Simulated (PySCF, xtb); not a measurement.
C₄H₆BFO, SMILES CB1CO/C1=C\F.

xtb with GFN2-xTB at its own geometry gives an orbital gap of 2.74 eV and a dipole moment of 4.20 D.

Coordinates come from a B3LYP-D3(BJ)/def2-SVP optimisation. The structure was generated by enumeration; whether it is a known compound was not checked.

Task: What does PBE/def2-TZVP in PySCF give? (The exact figures need the calculation; the answer reports its results.)

Result: gap 2.86 eV (levels -5.41 and -2.55 eV), dipole 2.80 D.
